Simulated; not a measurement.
Relaxation of Mn(bpy)Br2 (C10H8Br2MnN2) with UKS PBE-D4/def2-SVP.

```sh
$ dft run in.yaml --threads 2 --pin off --events-out ev --progress --plain --max-ram 32768MiB --backend cuda --devices 0, --max-vram 18GiB
```

```yaml
crystal:
  periodic: [false, false, false]
  atoms:
    - {symbol: Mn, position_ang: [-2.086620, -0.001600, -1.473610]}
    - {symbol: N, position_ang: [-1.451810, -0.007070, 0.604550]}
    - {symbol: C, position_ang: [-2.274110, -0.004420, 1.656790]}
    - {symbol: C, position_ang: [-1.831490, 0.006990, 2.962680]}
    - {symbol: C, position_ang: [-0.458600, 0.017140, 3.195540]}
    - {symbol: C, position_ang: [0.400920, 0.015130, 2.117580]}
    - {symbol: C, position_ang: [-0.111640, 0.002190, 0.816290]}
    - {symbol: C, position_ang: [0.732030, -0.002550, -0.378360]}
    - {symbol: C, position_ang: [2.129810, -0.003970, -0.330570]}
    - {symbol: C, position_ang: [2.858120, -0.008020, -1.501180]}
    - {symbol: C, position_ang: [2.179450, -0.011150, -2.717090]}
    - {symbol: C, position_ang: [0.800720, -0.009300, -2.697500]}
    - {symbol: N, position_ang: [0.084160, -0.005810, -1.570600]}
    - {symbol: H, position_ang: [-3.335890, -0.011260, 1.426640]}
    - {symbol: H, position_ang: [-2.538240, 0.008350, 3.776000]}
    - {symbol: H, position_ang: [-0.072320, 0.024860, 4.203000]}
    - {symbol: H, position_ang: [1.465280, 0.023100, 2.284350]}
    - {symbol: H, position_ang: [2.642820, -0.002380, 0.616640]}
    - {symbol: H, position_ang: [3.936730, -0.008840, -1.473560]}
    - {symbol: H, position_ang: [2.710100, -0.015540, -3.654780]}
    - {symbol: H, position_ang: [0.228530, -0.012730, -3.620810]}
    - {symbol: Br, position_ang: [-3.003270, 1.969270, -2.107490]}
    - {symbol: Br, position_ang: [-3.004670, -1.962380, -2.134520]}
basis:
  gaussian: {orbitals: def2-SVP}
magnetization: {spin_polarized: true, initial_magnetization: 5}
hamiltonian: {xc: pbe, dispersion: d4}
scf: {lower_state_search: "off"}
output: {orbitals: {seedname: orbitals}}
relax: {f_tol: 0.03, max_steps: 70}
```

It took 58 s on 2 threads of AMD EPYC 7R13 on a shared host and a share (18 GiB) of an NVIDIA H100 80GB HBM3.

Positions (Å) and forces (eV/Å) at steps 1, 2, 3, 4, 7, 8, 9, 10, 11, 12, 13, 14 of 17:

```xyz
23
step=1 energy=-184824.2838 eV
Mn   -2.087   -0.002   -1.474    1.080   -0.006    0.762
N    -1.452   -0.007    0.605    0.207    0.006   -0.534
C    -2.274   -0.004    1.657   -0.333    0.000   -0.314
C    -1.831    0.007    2.963    0.187    0.003    0.165
C    -0.459    0.017    3.196   -0.228   -0.006    0.100
C     0.401    0.015    2.118    0.120   -0.005   -0.265
C    -0.112    0.002    0.816   -0.233   -0.004    0.023
C     0.732   -0.003   -0.378   -0.060   -0.001   -0.229
C     2.130   -0.004   -0.331   -0.213    0.003    0.197
C     2.858   -0.008   -1.501    0.017   -0.001   -0.243
C     2.179   -0.011   -2.717    0.222    0.002    0.121
C     0.801   -0.009   -2.697   -0.405   -0.011   -0.203
N     0.084   -0.006   -1.571   -0.433    0.011    0.378
H    -3.336   -0.011    1.427   -0.561   -0.005   -0.132
H    -2.538    0.008    3.776   -0.531    0.000    0.577
H    -0.072    0.025    4.203    0.284    0.011    0.701
H     1.465    0.023    2.284    0.747    0.006    0.098
H     2.643   -0.002    0.617    0.346    0.001    0.676
H     3.937   -0.009   -1.474    0.757   -0.002    0.031
H     2.710   -0.016   -3.655    0.365   -0.001   -0.696
H     0.229   -0.013   -3.621   -0.315    0.000   -0.492
Br   -3.003    1.969   -2.107   -0.508    1.206   -0.349
Br   -3.005   -1.962   -2.135   -0.512   -1.207   -0.372
23
step=2 energy=-184824.5445 eV
Mn   -2.079   -0.003   -1.468    0.164   -0.002    0.116
N    -1.447   -0.005    0.605    0.111   -0.001   -0.095
C    -2.289   -0.003    1.652   -0.137   -0.003   -0.147
C    -1.853    0.007    2.974    0.125    0.001    0.087
C    -0.472    0.016    3.219   -0.152    0.003    0.029
C     0.405    0.014    2.139    0.077    0.000   -0.110
C    -0.105    0.002    0.828   -0.184    0.003    0.116
C     0.745   -0.002   -0.375    0.046   -0.002   -0.213
C     2.151   -0.004   -0.333   -0.079    0.001    0.108
C     2.876   -0.008   -1.522   -0.024   -0.001   -0.149
C     2.183   -0.011   -2.741    0.126   -0.001    0.089
C     0.791   -0.010   -2.710   -0.185    0.009   -0.078
N     0.086   -0.005   -1.566   -0.053   -0.003    0.137
H    -3.360   -0.010    1.406   -0.135    0.001   -0.042
H    -2.578    0.008    3.792   -0.140    0.001    0.142
H    -0.087    0.026    4.244    0.074   -0.001    0.180
H     1.484    0.022    2.313    0.194    0.000    0.026
H     2.676   -0.003    0.625    0.090    0.000    0.175
H     3.970   -0.010   -1.501    0.194    0.001    0.008
H     2.712   -0.014   -3.698    0.086   -0.002   -0.181
H     0.202   -0.012   -3.637   -0.085   -0.003   -0.115
Br   -3.005    2.066   -2.107   -0.058    0.235   -0.038
Br   -3.006   -2.062   -2.138   -0.056   -0.234   -0.043
23
step=3 energy=-184824.5673 eV
Mn   -2.075   -0.004   -1.465   -0.047    0.000   -0.033
N    -1.446   -0.005    0.604    0.046    0.001    0.059
C    -2.300   -0.002    1.645   -0.019    0.005   -0.044
C    -1.868    0.008    2.974    0.047    0.002    0.019
C    -0.486    0.016    3.227   -0.054   -0.007   -0.008
C     0.403    0.014    2.147    0.028   -0.001   -0.029
C    -0.105    0.002    0.832   -0.082   -0.002    0.061
C     0.750   -0.002   -0.377    0.029    0.002   -0.098
C     2.158   -0.004   -0.339   -0.018    0.000    0.036
C     2.879   -0.008   -1.537   -0.025    0.001   -0.047
C     2.178   -0.011   -2.755    0.035    0.003    0.038
C     0.781   -0.009   -2.718   -0.048   -0.015   -0.003
N     0.085   -0.005   -1.565    0.071    0.005    0.023
H    -3.373   -0.007    1.389    0.011   -0.002   -0.002
H    -2.602    0.009    3.793    0.003    0.000   -0.007
H    -0.104    0.024    4.259    0.000    0.003   -0.008
H     1.486    0.020    2.327   -0.008    0.001    0.000
H     2.690   -0.002    0.622   -0.003    0.000   -0.007
H     3.979   -0.009   -1.522   -0.008   -0.001    0.002
H     2.704   -0.015   -3.721   -0.006    0.001    0.005
H     0.181   -0.014   -3.643    0.002    0.005    0.011
Br   -2.959    2.123   -2.071    0.021    0.006    0.017
Br   -2.957   -2.121   -2.106    0.023   -0.006    0.014
23
step=4 energy=-184824.5698 eV
Mn   -2.078   -0.004   -1.468   -0.044    0.000   -0.031
N    -1.449   -0.004    0.602    0.033   -0.001    0.067
C    -2.305    0.000    1.641    0.006   -0.007   -0.031
C    -1.873    0.009    2.971    0.018   -0.001    0.010
C    -0.491    0.016    3.224   -0.022    0.008   -0.004
C     0.399    0.013    2.145    0.015   -0.001   -0.009
C    -0.109    0.002    0.831   -0.055    0.004    0.018
C     0.747   -0.002   -0.380   -0.001   -0.005   -0.058
C     2.155   -0.004   -0.342   -0.004    0.001    0.018
C     2.874   -0.008   -1.541   -0.011   -0.002   -0.019
C     2.173   -0.012   -2.759    0.015   -0.005    0.014
C     0.775   -0.012   -2.721   -0.027    0.020    0.016
N     0.082   -0.006   -1.567    0.074   -0.004    0.008
H    -3.377   -0.006    1.384    0.008    0.004    0.001
H    -2.607    0.011    3.789    0.007    0.000   -0.008
H    -0.110    0.025    4.256   -0.003   -0.004   -0.010
H     1.482    0.020    2.325   -0.012   -0.001    0.000
H     2.687   -0.002    0.619   -0.004   -0.001   -0.011
H     3.974   -0.009   -1.527   -0.010    0.002    0.000
H     2.699   -0.015   -3.724   -0.005   -0.001    0.009
H     0.175   -0.013   -3.645    0.004   -0.008    0.008
Br   -2.916    2.155   -2.034    0.006   -0.009    0.007
Br   -2.908   -2.154   -2.078    0.009    0.009    0.004
23
step=7 energy=-184824.5704 eV
Mn   -2.085   -0.004   -1.472    0.005    0.000    0.004
N    -1.450   -0.004    0.603   -0.003   -0.004   -0.007
C    -2.305    0.001    1.640   -0.001    0.000    0.003
C    -1.873    0.012    2.970   -0.003    0.000   -0.001
C    -0.492    0.018    3.222    0.004    0.002   -0.001
C     0.398    0.014    2.143   -0.001    0.001    0.002
C    -0.111    0.003    0.830    0.006    0.001   -0.004
C     0.745   -0.003   -0.382   -0.002   -0.001    0.007
C     2.153   -0.005   -0.342    0.001   -0.001   -0.002
C     2.872   -0.010   -1.542    0.001   -0.001    0.003
C     2.173   -0.014   -2.759   -0.002   -0.001   -0.003
C     0.774   -0.012   -2.721    0.002    0.003   -0.002
N     0.083   -0.005   -1.568   -0.008    0.003    0.000
H    -3.377   -0.002    1.384   -0.001    0.002    0.001
H    -2.607    0.015    3.789    0.000    0.000    0.001
H    -0.110    0.027    4.254    0.000   -0.001    0.001
H     1.481    0.021    2.324    0.001    0.000    0.001
H     2.685   -0.004    0.619    0.001   -0.001    0.001
H     3.972   -0.012   -1.527    0.001    0.000    0.000
H     2.699   -0.018   -3.724    0.001    0.000   -0.001
H     0.174   -0.016   -3.645    0.000   -0.002   -0.001
Br   -2.920    2.163   -2.005   -0.002    0.000    0.002
Br   -2.879   -2.164   -2.090    0.001    0.000   -0.003
23
step=8 energy=-184824.5723 eV
Mn   -2.090   -0.004   -1.476    0.009    0.000    0.006
N    -1.449   -0.007    0.606   -0.074   -0.032   -0.079
C    -2.304    0.010    1.643   -0.001    0.024    0.053
C    -1.871    0.030    2.974    0.024   -0.007   -0.026
C    -0.488    0.035    3.223   -0.017    0.001    0.007
C     0.401    0.025    2.143   -0.024    0.021   -0.004
C    -0.110    0.005    0.830    0.068   -0.005    0.047
C     0.745   -0.005   -0.382    0.067    0.018    0.048
C     2.154   -0.019   -0.339   -0.013   -0.018   -0.021
C     2.874   -0.030   -1.539    0.002    0.002   -0.018
C     2.176   -0.031   -2.758   -0.018    0.021    0.031
C     0.777   -0.015   -2.721    0.055   -0.047   -0.016
N     0.086    0.003   -1.568   -0.100    0.022   -0.041
H    -3.377    0.015    1.389    0.018   -0.003   -0.011
H    -2.603    0.040    3.794    0.006    0.000   -0.010
H    -0.105    0.050    4.254   -0.007    0.001   -0.010
H     1.484    0.038    2.325   -0.007   -0.004   -0.013
H     2.688   -0.025    0.621   -0.015   -0.003   -0.003
H     3.974   -0.039   -1.522   -0.014   -0.002   -0.003
H     2.704   -0.040   -3.722   -0.006   -0.007    0.008
H     0.178   -0.028   -3.647   -0.007    0.015    0.016
Br   -3.056    2.145   -1.872    0.022   -0.049    0.024
Br   -2.788   -2.151   -2.258    0.031    0.051    0.015
23
step=9 energy=-184824.5752 eV
Mn   -2.093   -0.004   -1.478   -0.036    0.000   -0.027
N    -1.449   -0.010    0.608   -0.104   -0.048   -0.118
C    -2.303    0.020    1.645   -0.013    0.028    0.078
C    -1.869    0.048    2.975    0.049   -0.007   -0.039
C    -0.486    0.053    3.223   -0.035    0.002    0.012
C     0.402    0.038    2.143   -0.037    0.029   -0.013
C    -0.111    0.008    0.830    0.098   -0.005    0.084
C     0.745   -0.008   -0.382    0.111    0.020    0.063
C     2.154   -0.035   -0.338   -0.027   -0.025   -0.031
C     2.874   -0.050   -1.536    0.002    0.001   -0.037
C     2.178   -0.048   -2.757   -0.024    0.025    0.060
C     0.779   -0.020   -2.721    0.078   -0.055   -0.034
N     0.088    0.010   -1.568   -0.146    0.035   -0.054
H    -3.377    0.030    1.393    0.022   -0.002   -0.025
H    -2.600    0.065    3.796    0.001    0.000   -0.009
H    -0.101    0.075    4.254   -0.006    0.002   -0.007
H     1.485    0.057    2.325    0.001   -0.003   -0.021
H     2.688   -0.049    0.622   -0.020   -0.005    0.007
H     3.974   -0.068   -1.518   -0.011   -0.003   -0.004
H     2.707   -0.063   -3.720   -0.007   -0.008    0.002
H     0.182   -0.037   -3.647   -0.020    0.017    0.023
Br   -3.184    2.121   -1.727    0.068   -0.139    0.036
Br   -2.683   -2.133   -2.421    0.057    0.141    0.054
23
step=10 energy=-184824.5796 eV
Mn   -2.090   -0.004   -1.475   -0.083    0.000   -0.060
N    -1.448   -0.015    0.608   -0.075   -0.052   -0.101
C    -2.303    0.024    1.644   -0.027    0.015    0.072
C    -1.869    0.060    2.974    0.043   -0.003   -0.031
C    -0.487    0.068    3.223   -0.027    0.008    0.014
C     0.402    0.051    2.143   -0.030    0.023   -0.009
C    -0.110    0.010    0.830    0.086    0.001    0.070
C     0.746   -0.009   -0.381    0.094    0.006    0.056
C     2.154   -0.048   -0.338   -0.021   -0.021   -0.025
C     2.874   -0.066   -1.537    0.006   -0.004   -0.030
C     2.177   -0.059   -2.757   -0.019    0.010    0.051
C     0.778   -0.024   -2.720    0.068   -0.025   -0.046
N     0.088    0.015   -1.567   -0.121    0.044   -0.034
H    -3.376    0.035    1.390    0.019    0.002   -0.027
H    -2.601    0.082    3.794   -0.002    0.001   -0.007
H    -0.103    0.096    4.253   -0.005    0.002   -0.005
H     1.485    0.075    2.326    0.004    0.002   -0.021
H     2.689   -0.069    0.621   -0.019   -0.006    0.010
H     3.974   -0.092   -1.520   -0.009   -0.003   -0.003
H     2.705   -0.079   -3.720   -0.007   -0.005   -0.001
H     0.180   -0.037   -3.646   -0.021    0.004    0.022
Br   -3.262    2.096   -1.617    0.091   -0.179    0.028
Br   -2.601   -2.111   -2.527    0.055    0.180    0.077
23
step=11 energy=-184824.5875 eV
Mn   -2.081   -0.004   -1.470   -0.125    0.003   -0.086
N    -1.444   -0.027    0.606   -0.007   -0.043   -0.041
C    -2.302    0.023    1.640   -0.032   -0.010    0.045
C    -1.871    0.074    2.970    0.011    0.001   -0.010
C    -0.490    0.091    3.223    0.001    0.017    0.011
C     0.402    0.072    2.146   -0.008    0.013    0.004
C    -0.106    0.012    0.833    0.039    0.006    0.013
C     0.750   -0.010   -0.378    0.026   -0.012    0.032
C     2.157   -0.069   -0.339    0.000   -0.013   -0.008
C     2.874   -0.089   -1.540    0.011   -0.011   -0.001
C     2.173   -0.071   -2.757   -0.007   -0.012    0.013
C     0.776   -0.024   -2.718    0.032    0.029   -0.044
N     0.088    0.027   -1.564   -0.040    0.042    0.007
H    -3.373    0.029    1.381    0.009    0.006   -0.017
H    -2.605    0.099    3.788   -0.003    0.001   -0.005
H    -0.109    0.132    4.254   -0.003    0.000   -0.006
H     1.484    0.108    2.328    0.002    0.007   -0.014
H     2.691   -0.104    0.620   -0.014   -0.006    0.005
H     3.973   -0.128   -1.526   -0.008   -0.002   -0.001
H     2.698   -0.097   -3.722   -0.005    0.000   -0.002
H     0.173   -0.028   -3.641   -0.011   -0.014    0.014
Br   -3.348    2.048   -1.486    0.095   -0.180    0.007
Br   -2.509   -2.064   -2.648    0.036    0.177    0.085
23
step=12 energy=-184824.5964 eV
Mn   -2.073   -0.004   -1.464   -0.128    0.003   -0.088
N    -1.438   -0.048    0.607    0.031   -0.021   -0.003
C    -2.298    0.011    1.639   -0.019   -0.022    0.024
C    -1.869    0.084    2.969   -0.020   -0.001   -0.004
C    -0.490    0.122    3.225    0.027    0.022    0.004
C     0.405    0.100    2.150    0.009    0.011    0.012
C    -0.099    0.014    0.838    0.008    0.001   -0.035
C     0.756   -0.012   -0.374   -0.029   -0.009    0.019
C     2.162   -0.097   -0.338    0.014   -0.012    0.006
C     2.876   -0.120   -1.540    0.011   -0.013    0.025
C     2.173   -0.082   -2.755   -0.007   -0.016   -0.018
C     0.777   -0.012   -2.714    0.007    0.050   -0.027
N     0.091    0.047   -1.558    0.010    0.020    0.029
H    -3.368    0.006    1.374    0.000    0.004    0.001
H    -2.606    0.113    3.784   -0.001    0.001   -0.002
H    -0.112    0.184    4.257   -0.005    0.000   -0.012
H     1.487    0.158    2.331   -0.009    0.007   -0.007
H     2.694   -0.154    0.621   -0.011   -0.006   -0.008
H     3.975   -0.179   -1.529   -0.012   -0.002   -0.001
H     2.695   -0.111   -3.722   -0.002    0.001   -0.001
H     0.169   -0.005   -3.634    0.004   -0.016    0.003
Br   -3.454    1.969   -1.387    0.095   -0.148   -0.002
Br   -2.453   -1.985   -2.782    0.028    0.144    0.086
23
step=13 energy=-184824.6038 eV
Mn   -2.069   -0.004   -1.461   -0.073    0.001   -0.051
N    -1.435   -0.077    0.607    0.062   -0.022    0.049
C    -2.297   -0.019    1.640    0.019    0.007    0.013
C    -1.869    0.091    2.967   -0.007    0.002   -0.016
C    -0.490    0.168    3.224    0.002   -0.015   -0.004
C     0.405    0.142    2.149    0.016    0.018   -0.005
C    -0.097    0.017    0.838   -0.030   -0.016   -0.021
C     0.758   -0.016   -0.372   -0.029    0.020   -0.020
C     2.161   -0.137   -0.337    0.001   -0.019    0.018
C     2.874   -0.163   -1.540   -0.003    0.002    0.003
C     2.171   -0.089   -2.754   -0.015    0.012   -0.002
C     0.777    0.019   -2.713    0.014   -0.033    0.017
N     0.092    0.076   -1.556    0.068    0.028    0.040
H    -3.366   -0.043    1.372    0.006   -0.006    0.016
H    -2.607    0.119    3.781    0.003   -0.002    0.000
H    -0.114    0.259    4.254   -0.013    0.010   -0.025
H     1.486    0.233    2.326   -0.031    0.003   -0.009
H     2.690   -0.227    0.622   -0.018   -0.002   -0.026
H     3.971   -0.254   -1.531   -0.027   -0.006   -0.004
H     2.692   -0.119   -3.722    0.000    0.002    0.003
H     0.167    0.038   -3.631    0.016    0.015   -0.002
Br   -3.529    1.895   -1.268    0.048   -0.080   -0.025
Br   -2.370   -1.908   -2.896   -0.007    0.079    0.053
23
step=14 energy=-184824.6044 eV
Mn   -2.059   -0.003   -1.453   -0.095   -0.004   -0.070
N    -1.424   -0.119    0.615    0.050    0.048    0.003
C    -2.287   -0.062    1.648    0.025   -0.003    0.041
C    -1.861    0.090    2.972    0.022   -0.007   -0.038
C    -0.483    0.217    3.225   -0.043    0.017    0.007
C     0.412    0.193    2.150    0.023   -0.005   -0.045
C    -0.089    0.018    0.843   -0.009   -0.008    0.028
C     0.765   -0.016   -0.366    0.021   -0.002   -0.016
C     2.164   -0.188   -0.331   -0.033    0.005    0.038
C     2.878   -0.214   -1.534   -0.006   -0.005   -0.041
C     2.178   -0.089   -2.748   -0.030   -0.014    0.031
C     0.787    0.056   -2.707    0.046    0.044    0.006
N     0.102    0.115   -1.548    0.020   -0.050    0.043
H    -3.356   -0.123    1.381    0.028    0.000    0.032
H    -2.599    0.116    3.786    0.005    0.000    0.001
H    -0.109    0.356    4.253   -0.034   -0.015   -0.057
H     1.490    0.330    2.322   -0.070   -0.008   -0.024
H     2.687   -0.322    0.628   -0.044    0.008   -0.055
H     3.972   -0.348   -1.525   -0.063    0.011   -0.012
H     2.699   -0.115   -3.716    0.001    0.002    0.005
H     0.178    0.118   -3.625    0.039   -0.015    0.017
Br   -3.646    1.791   -1.259    0.098   -0.082    0.018
Br   -2.399   -1.800   -3.013    0.048    0.084    0.088
```
